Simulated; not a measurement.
Reactions of CH7BClNSi, SMILES `NBC[SiH2]Cl`.

Computed with an electronic-structure code on PBE0-D4/def2-TZVP structures; ΔE is electronic, products minus reactants. CCSD(T)/CBS adds triple-zeta CCSD(T) − MP2 to the extrapolated MP2 energy (def2 sets, frozen cores). This one scheme is used for every species. Functionals use def2-TZVPP. For Br, Ge outer-core shells are correlated without core-valence functions, which leaves a few kJ/mol of doubt a bond. Scalar relativity is left out up to krypton. One conformer a species, not always the lowest. Close contacts that the SMILES don't draw, and that count in the energies: Br···B 2.32 Å in `BCBr`.

```json
{"reaction": "`NBC[SiH2]Cl` + `CC[NH][GeH3]` → `CC[N]([GeH3])[SiH2]Cl` + `CBN`", "PBE0-D4 (eV)": "-0.58", "PBE-D4 (eV)": "-0.57", "HF/CBS(def2) (eV)": "-0.62", "ωB97X-V (eV)": "-0.62"}
{"reaction": "`NBC[SiH2]Cl` + NH₃ → `NC[SiH2]Cl` + `BN`", "PBE0-D4 (eV)": "1.13", "PBE-D4 (eV)": "1.11", "HF/CBS(def2) (eV)": "0.99", "ωB97X-V (eV)": "1.06"}
{"reaction": "`NBC[SiH2]Cl` + `C=C[SiH3]` → `C=C[SiH2][SiH2]Cl` + `CBN`", "PBE0-D4 (eV)": "0.08", "PBE-D4 (eV)": "0.04", "HF/CBS(def2) (eV)": "0.21", "ωB97X-V (eV)": "0.16"}
{"reaction": "`NBC[SiH2]Cl` + H₂O → `NBO` + `C[SiH2]Cl`", "PBE0-D4 (eV)": "-1.04", "PBE-D4 (eV)": "-1.03", "HF/CBS(def2) (eV)": "-1.31", "ωB97X-V (eV)": "-1.10"}
{"reaction": "`NBC[SiH2]Cl` + `CO[SiH](O)F` → `CO[SiH](F)O[SiH2]Cl` + `CBN`", "PBE0-D4 (eV)": "-0.97", "PBE-D4 (eV)": "-0.92", "HF/CBS(def2) (eV)": "-1.30", "ωB97X-V (eV)": "-1.04"}
{"reaction": "`NBC[SiH2]Cl` + `BCBr` → `NBCBr` + `BC[SiH2]Cl`", "PBE0-D4 (eV)": "0.05", "PBE-D4 (eV)": "0.07", "HF/CBS(def2) (eV)": "-0.15", "ωB97X-V (eV)": "-0.02"}
{"reaction": "`NBC[SiH2]Cl` + HCl → `ClC[SiH2]Cl` + `BN`", "PBE0-D4 (eV)": "0.95", "PBE-D4 (eV)": "0.92", "HF/CBS(def2) (eV)": "0.81", "ωB97X-V (eV)": "0.90"}
```

(1) Give the CCSD(T)/CBS values in the same order. (Best estimate.)

Largest T1 diagnostic: 0.012, for `BN`.

Answers

(1) The calculation gave: -0.65, 1.14, 0.18, -1.03, -1.05, 0.02, 0.93 eV.

Wall times of runs on species here (2 to 16 atoms): PBE-D4/def2-TZVPP single point (19 runs), 0.25 to 5.5 s each on 2 to 4 threads, plus one NVIDIA H100 GPU for 2 of the runs; PBE0-D4/def2-TZVP vibrational analysis (17 runs), 0.8 s to 4 min each on 2 to 4 threads, plus one NVIDIA H100 GPU for 2 of the runs. They ran on various AMD EPYC, Arm Neoverse and Intel Xeon processors (where recorded). Some hosts and some GPUs were shared, so the times are rough. The program was a development build.
